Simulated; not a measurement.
Species: C40 fullerene with 10 fused pentagon pairs (ring spiral 1 2 4 7 9 11 13 15 17 19 20 22), charge 0, multiplicity 1, gas phase. Level: B3LYP-D3(BJ)/def2-SVP // GFN2-xTB. B3LYP has the VWN-RPA correlation part, as in Gaussian.  1 Ha = 27.2114 eV.

| state (all at the geometry of the parent) | total energy (Ha) |
|---|---|
| parent, N electrons | -1522.83143 |
| N − 1 electrons | -1522.56139 |
| N + 1 electrons | -1522.92996 |

Task: Work out the vertical ionisation energy, the vertical electron affinity, and from them the chemical potential μ = −(IE + EA)/2, the hardness η = IE − EA and the electrophilicity μ²/(2η).

Result: IE = E(N − 1) − E(N) = 0.27004 Ha = 7.35 eV. EA = E(N) − E(N + 1) = 0.09853 Ha = 2.68 eV. Both are measured against an electron at rest far away. Fundamental gap IE − EA = 4.67 eV. The basis has no diffuse functions, which puts the anion too high, so the affinity is too small and the gap too large. μ = −(7.35 + 2.68)/2 = -5.01 eV. η = 4.67 eV. μ²/(2η) = 2.69 eV.
